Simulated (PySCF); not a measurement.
Does the structure fit the spectrum?

A compound C₈H₁₁N gives the data below (simulated from a calculation) and was assigned the structure `CNCc1ccccc1`.

$^{13}$C{$^{1}$H} NMR (computed): δ 150.5 (C), 144.3 (CH, 2C), 116.8 (CH, 2C), 40.6 (CH), 26.6 (CH3, 2C).

$^{1}$H NMR (400 MHz, computed): δ 8.37 (d, 2H), 6.76 (d, 2H), 2.40 (sept, 1H), 1.24 (d, 6H).

How the numbers were obtained: GIAO KT2/pcSseg-1 shieldings, PBE0-D3(BJ)/def2-SVP structure, in PySCF 2.14.0 with density-fitted response routines (a single conformation, no solvent, no relativistic terms, equivalent nuclei averaged).

Shifts are taken against calculated references (same method and geometry level): $^{1}$H and $^{13}$C vs TMS.

Question: Compare with the shifts computed for the proposed structure, pairing carbons in order of shift.

Answer: Atom-mapped SMILES (the numbers label the heavy atoms): `[CH3:1][NH:2][CH2:3][c:4]1[cH:5][cH:6][cH:7][cH:8][cH:9]1`. Each H is labelled by its parent atom.

```
atom  computed for proposal  given list  difference
  C4                  136.4       150.5       -14.1
  C6                  123.1       144.3       -21.2
  C8                  123.1       144.3       -21.2
  C7                  122.3       116.8        +5.5
  C5                  122.2       116.8        +5.4
  C9                  122.2        40.6       +81.6
  C3                   60.7        26.6       +34.1
  C1                   39.2        26.6       +12.6
```

The rms difference is 33.8 ppm and the largest +81.6 ppm at C9 (aromatic CH). The proposal also would give 6 carbon signals, not 5. The carbon types in order of shift don't match either: C, CH, CH, CH, CH, CH, CH2, CH3 for the proposal against C, CH, CH, CH, CH, CH, CH3, CH3 in the data. The proposal doesn't fit.

Question: Which isomer fits?

Answer: SMILES CC(C)c1ccncc1.

1. Carbon types of the structure: 1 × C, 5 × CH, 2 × CH3, which accounts for all hydrogens.
2. δC 150.5: substituted aromatic carbon.
3. δC 144.3: aromatic CH next to a ring nitrogen; the adjacent pyridine-type nitrogen withdraws density from it.
4. δC 116.8: aromatic CH.
5. δH 8.37: hydrogen on an aromatic CH next to a ring nitrogen; ring current plus the neighbouring ring nitrogen.

The data come from this structure; uniqueness wasn't tested.

Shifts are as computed. Against solution values, carbons near 30 ppm lie about +2 ppm off and those near 130 ppm about -5 ppm. Of 1211 compounds with measured shifts, 218 miss one by over three times the rms of a fit or turn the order of signals round; such compounds aren't used in these exercises. Multiplicities follow the n + 1 count of equivalent neighbours, as no J values were calculated; m marks all less simple cases, F and P coupling included.

Timing: of two timed runs behind this (KT2/pcSseg-1 NMR shielding; inputs of 20 atoms), the shorter took 53 s of wall time and the longer 54 s, on one thread (processor not recorded).
